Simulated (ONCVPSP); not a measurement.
**Pseudopotentials across the periodic table**

Generated with ld1.x 7.5 (TM, RRKJ, ultrasoft, PAW), atompaw 4.2 or ONCVPSP 4.0.1. The cutoff is in Ry: for ld1.x and atompaw files where the sum of valence levels is converged to 10 mRy in a Bessel basis, for ONCV files where the hardest occupied wave has 1 mHa per electron of residual kinetic energy. The error is the largest all-electron minus pseudo excitation energy over each file’s own test configurations (ionisations up to +4, promotions, holes and added fractions of an electron), all of which were solved. The labels leave out finer settings (local radius, basis sizes, second energies), which also bear on the numbers. Spin-polarised tests are not counted. The rows are a selection from randomly drawn settings: files with unsolved tests, undetermined cutoffs or missed reference levels are left out.

A true bound ghost makes a file unfit for plane-wave use even where its test errors are small: the radial tests pick states by their node count and pass the ghost by.

```tsv
element	potential	cutoff (Ry)	largest error (meV)	bound ghosts
B	ONCV, Wu-Cohen, scalar-relativistic, rc 1.30/3.00/2.75 (spd), local smoothed, core correction no, reference 2s2 2p1, qcut 4.4/5.1/3.1, projectors 2/1/2	25	+217	none
P	ONCV, revPBE, scalar-relativistic, rc 0.80/0.80/0.60 (spd), local smoothed, core correction yes, reference 2s2 2p6 3s2 3p3, qcut 12.9/14.2/16.2, projectors 2/2/1	189	+11	none
Ti	ONCV, PBE, scalar-relativistic, rc 2.58/1.52/3.32 (spd), local smoothed, core correction no, reference 3s2 3p6 3d2 4s2, qcut 6/8/6.3, projectors 2/1/1	40	+482	none
As	ONCV, LDA (Perdew-Wang 92), scalar-relativistic, rc 1.40/1.95 (sp), local smoothed, core correction yes, reference 4s1.5 4p3.5, qcut 3.6/4.5, projectors 1/3	39	-104	none
Mo	ONCV, PW91, scalar-relativistic, rc 1.80/1.40/1.75 (spd), local smoothed, core correction yes, reference 4s2 4p6 4d5 5s1, qcut 5.5/6.2/5.6, projectors 2/1/2	32	+5.5	none
Cs	ONCV, PBE, fully relativistic, rc 3.10/3.00/2.95 (spd), local smoothed, core correction yes, reference 5s2 5p6 6s1, qcut 4.2/5.2/3.4, projectors 2/3/2	10	-11	none
Ba	ONCV, BLYP, scalar-relativistic, rc 3.10/2.85/2.75 (spd), local d, core correction no, reference 5s2 5p6 6s1, qcut 3.9/5/4, projectors 2/2/0	10	-1.2	none
Am	ONCV, LDA (Perdew-Zunger), scalar-relativistic, rc 1.95/2.45/2.50/1.40 (spdf), local smoothed, core correction no, reference 5f7 6s2 6p6 7s1.75 7p0.25, qcut 6.2/7.1/3.7/14.4, projectors 2/2/2/2	131	-13	s, p
```

Task: Fill in the row for Eu: ONCV, PBEsol, scalar-relativistic, rc 2.25/1.65/1.65 (spd), local d, core correction yes, reference 5s2 5p6 5d1 6s1, qcut 6.6/4.2/5.2, projectors 2/2/0.

Result: cutoff 121 Ry, largest error -58 meV, bound ghosts: none.

Timing: 9 timed runs behind this needed 2 to 9.9 s of wall time each (median 5 s), on one thread (processor not recorded).
